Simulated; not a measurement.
System: BeSiOH4, charge 0, singlet. BeSiOH4 (SMILES [OH][Be][SiH3]).
B3LYP-D3(BJ)/def2-TZVP minimum from the program:
```
Be
O 1 1.4036
H 2 0.9522 1 138.26
Si 1 2.1761 3 166.12 2 -179.83
H 4 1.4878 1 112.10 3 171.52
H 4 1.4880 5 106.75 1 -123.19
H 4 1.4881 5 106.72 6 -113.75
```

Total energies in def2-TZVPP, 16 correlated electrons, 7 frozen orbitals. Radicals and triplets start from unrestricted determinants; spin-orbit coupling is neglected. Cores are frozen in correlated methods. No relativity.

| method | program | energy (Eh) | minus CCSDT(Q) (mEh) |
|---|---|---|---|
| HF | unnamed code | -380.86272 | 461.22 |
| MP2 | unnamed code | -381.27584 | 48.11 |
| CCSD | unnamed code | -381.30790 | 16.04 |
| CCSD(T) | unnamed code | -381.32224 | 1.70 |
| CCSDT(Q) | unnamed code | -381.32394 | 0.00 |

Rough core times of the program's runs on a shared machine: CCSD(T) 20 s, CCSDT(Q) 4 h.
